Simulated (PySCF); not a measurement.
Choosing a molecule for a target property.

All species are isolated and taken at one optimised geometry, non-relativistic unless stated; the electronic structure was computed with PySCF and density fitting.

Dipoles, sizes and rotational constants follow the conformer. The torsions of the flexible species, by atom-mapped SMILES:
- `[CH:1]#[C:2][C@@H:3]1[CH2:4][CH2:5][Si@@H:6]1[NH2:7]`: H–N7–Si6–C5 -56°, H–N7–Si6–C5 157°
- `[CH3:1][O:2][CH2:3][c:4]1[cH:5][cH:6][cH:7][cH:8][cH:9]1`: C1–O2–C3–C4 70°, O2–C3–C4–C5 -142°
- `[CH:1]#[C:2][C@@H:3]1[CH2:4][C@@H:5]1[SiH2:6][NH2:7]`: C4–C5–Si6–N7 -137°, H–N7–Si6–C5 -163°, H–N7–Si6–C5 60°

The conformers of `N#C[SiH]1CCCC1` and `N#C[C@@H]1CCC[SiH2]1` aren't listed.

Task: Wanted: lowest triplet excitation (Tamm–Dancoff) between 4.1 eV and 5.6 eV (TDA wB97X-D/def2-SVPD) and lowest singlet excitation below 5.7 eV (TDDFT wB97X-D/def2-SVPD), at PBE0-D3(BJ)/def2-SVP geometries. Which candidate meets both?
A. `N#C[C@@H]1CCC[SiH2]1`
B. `COCc1ccccc1`
C. `C[NH][Ti]([NH]C)([NH]C)[NH]C`
D. `N#C[SiH]1CCCC1`
E. `C#C[C@@H]1CC[Si@@H]1N`
F. `F[As](F)(F)(F)F`

Result: B. Computed values:
```csv
species,lowest triplet excitation (Tamm–Dancoff),lowest singlet excitation
C[NH][Ti]([NH]C)([NH]C)[NH]C,4.01 eV,4.22 eV
COCc1ccccc1,4.16 eV,5.41 eV
C#C[C@@H]1CC[Si@@H]1N,5.27 eV,6.02 eV
N#C[SiH]1CCCC1,5.84 eV,6.93 eV
N#C[C@@H]1CCC[SiH2]1,6.28 eV,7.16 eV
F[As](F)(F)(F)F,7.42 eV,7.86 eV
```

Task: Wanted: electronic spatial extent ⟨r²⟩ about the centre of nuclear charge above 950 bohr² (wB97X-D/def2-SVPD) and HOMO–LUMO gap below 10.5 eV (wB97X-D/def2-SVPD), at PBE0-D3(BJ)/def2-SVP geometries. Which candidate meets both?
A. `C#C[C@@H]1CC[Si@@H]1N`
B. `C(#C)[C@@H]1C[C@@H]1[SiH2]N`
C. `COCc1ccccc1`
D. `F[As](F)(F)(F)F`

Result: C. Computed values:
| species | electronic spatial extent ⟨r²⟩ about the centre of nuclear charge | HOMO–LUMO gap |
| --- | --- | --- |
| F[As](F)(F)(F)F | 562 bohr² | 13.41 eV |
| C#C[C@@H]1CC[Si@@H]1N | 916 bohr² | 10.71 eV |
| C(#C)[C@@H]1C[C@@H]1[SiH2]N | 977 bohr² | 11.21 eV |
| COCc1ccccc1 | 1305 bohr² | 10.25 eV |

Task: Wanted: HOMO energy between -9 eV and -8.8 eV (wB97X-D/def2-SVPD) and vertical ionisation energy below 10.5 eV (ΔSCF wB97X-D/def2-SVPD), at PBE0-D3(BJ)/def2-SVP geometries. Which candidate meets both?
A. `F[As](F)(F)(F)F`
B. `COCc1ccccc1`
C. `N#C[SiH]1CCCC1`
D. `N#C[C@@H]1CCC[SiH2]1`
E. `C#C[C@@H]1CC[Si@@H]1N`
F. `C#C[C@@H]1C[C@@H]1[SiH2]N`

Result: B. Computed values:
```csv
species,HOMO energy,vertical ionisation energy
F[As](F)(F)(F)F,-14.57 eV,15.36 eV
N#C[SiH]1CCCC1,-10.44 eV,10.61 eV
N#C[C@@H]1CCC[SiH2]1,-10.14 eV,10.35 eV
C#C[C@@H]1C[C@@H]1[SiH2]N,-9.16 eV,9.33 eV
COCc1ccccc1,-8.92 eV,9.00 eV
C#C[C@@H]1CC[Si@@H]1N,-8.60 eV,8.75 eV
```

Time and hardware: 7 timed runs behind this (TDDFT wB97X-D/def2-SVPD; inputs of 6 to 25 atoms) took 77 s to 9.4 min of wall time each (median 7.6 min), on one thread of various Arm Neoverse and Intel Xeon processors (where recorded). Some hosts were shared with other jobs, which can slow a run.
